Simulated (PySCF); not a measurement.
# Removing the step error of a finite difference

System: C₃H₁₀O₂Si (SMILES CC(C)O[SiH2]O), singlet, geometry from GFN2-xTB. Level: B3LYP/6-31G, polarisability (PySCF). Sums are taken with unrounded values, so a last digit can differ.

Second differences of the energy in a field along z gave a polarisability along z of 52.204 bohr³ at step 0.005 and 52.263 bohr³ at step 0.02 (atomic units).

Extrapolate to zero step.

The leading error of a symmetric difference goes as h², so A(h) = A0 + c h². Then c = (52.263 - (52.204))/(0.02² - 0.005²) = 159 (atomic units) and A0 = 52.204 - c × 0.005² = 52.200 bohr³. The analytic value from the same program and level is 52.200 bohr³: the smaller step missed it by 0.004, the extrapolation by 0.000.
